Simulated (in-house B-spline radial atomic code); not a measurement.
**RPA and G0W0 on LDA exchange-only: the flerovium ion Fl²⁺**

Configuration [Rn] 5f14 6d10 7s2, mean-field start LDA exchange-only. Computed with a B-spline radial code for spherical atoms: all electrons, scalar-relativistic (spin-free one-electron X2C), finite nucleus, each spin shell either full or empty, empty states to l = 9 with an (l + 1/2)⁻⁴ tail; G0W0 by contour deformation at full frequency.

The configuration is carried over from the isoelectronic series.

Without the two-electron picture change, the correlation of inner shells comes somewhat too large for so heavy an element.

Command:
```bash
python run_gw.py task.json out
```
Settings (radii: box in bohr, nucleus in fm):
```
Z                        114
electrons                112
configuration            [Rn] 5f14 6d10 7s2
hamiltonian              x2c
method                   lda,
lmax                     9
rms_radius               6.10357
spin_polarised           False
box_radius               17.55
intervals                68
ion_configuration        [Rn] 5f14 6d10 7s1
```

Cost of the run: 40 s on 1 thread of Arm Neoverse N1 (shared host).

Energies (hartree):

```csv
term,value
mean-field total,-49322.17344
Hartree-Fock functional on these orbitals,-49345.70494
direct second order,-12.683
second-order exchange,3.021
SOSEX correction,2.8513
```

Problem. What is the RPA correlation energy, and what remains with SOSEX?

Solution. RPA gives -11.124 hartree (-2.7 eV per electron); RPA + SOSEX gives -8.2729, and the second-order doubles -9.6621 hartree (no singles). SOSEX takes back 26 % of the RPA value.

Quasi-particle levels (eV):

```csv
level,occupied,mean field,Σx - vxc,Σc,QP weight,G0W0
7s,yes,-29.276,-5.16,?,?,?
6d,yes,-31.35,-8.43,0.04,0.909,-39.74
7p,no,-15.536,3.33,-1.17,0.963,-13.378
```

G0W0 = mean field + (Σx - vxc) + Σc, with Σc (partial-wave tail included) taken at the quasi-particle energy. Only the outer levels were computed. Levels of low weight are left out.

Problem. Where does G0W0 put 7s?

Solution. At -36.13 eV, with Σc = -1.69 eV and a quasi-particle weight of 0.942.

Problem. What does it cost to remove one electron (to [Rn] 5f14 6d10 7s1) by differences of total energies, each species on its own start (correlation terms add to the Hartree-Fock functional)?

Solution. LDA exchange-only 34.16 eV, Hartree-Fock functional 33.47 eV, + RPA 35.78 eV, + RPA + SOSEX 35.39 eV, + second order 37.32 eV.
